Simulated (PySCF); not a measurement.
In(F)(Cl)2(OH2) (Cl2FH2InO), SMILES O.[F][In]([Cl])[Cl] (of its parts, which are bonded in the computed structure), neutral, multiplicity 1.

Geometry: PBE0-D3(BJ)/def2-SVP. The structure was generated by enumeration; whether it is a known compound was not checked. The def2 effective core potentials stand for the cores of In; spin–orbit coupling is left out.

Calculation: PBE0-D3(BJ)/def2-SVP (PySCF).

Frequencies are harmonic and unscaled.

Problem. Give all harmonic wavenumbers and intensities. (The exact figures need the calculation; the answer reports its results.)

Solution. 
| mode | ν (cm⁻¹) | IR (km/mol) | Raman (Å⁴/amu) | depolarisation | moving atoms (share of kinetic energy) |
|---|---|---|---|---|---|
| 1 | 73 | 3.5 | 1.0 | 0.75 | O 55 %, Cl 23 %, H 13 % |
| 2 | 87 | 9.6 | 2.4 | 0.74 | Cl 77 %, In 18 % |
| 3 | 90 | 1.1 | 0.9 | 0.73 | Cl 33 %, O 29 %, In 27 % |
| 4 | 118 | 17.1 | 1.5 | 0.75 | F 65 %, Cl 20 %, In 12 % |
| 5 | 173 | 78.4 | 0.3 | 0.42 | F 56 %, O 16 %, In 14 %, H 9 % |
| 6 | 315 | 15.6 | 1.5 | 0.09 | O 78 %, In 10 %, H 9 % |
| 7 | 345 | 69.5 | 2.2 | 0.21 | H 79 %, Cl 15 % |
| 8 | 359 | 22.5 | 14.1 | 0.18 | Cl 74 %, H 14 %, In 8 % |
| 9 | 401 | 54.8 | 3.0 | 0.74 | Cl 68 %, In 31 % |
| 10 | 554 | 229.9 | 1.5 | 0.13 | H 83 %, O 13 % |
| 11 | 580 | 53.0 | 5.0 | 0.11 | F 83 %, In 12 % |
| 12 | 751 | 145.1 | 2.7 | 0.68 | H 88 %, O 8 % |
| 13 | 1601 | 80.4 | 3.8 | 0.73 | H 93 % |
| 14 | 3644 | 141.1 | 36.4 | 0.09 | H 95 % |
| 15 | 3879 | 146.1 | 45.1 | 0.32 | H 94 % |
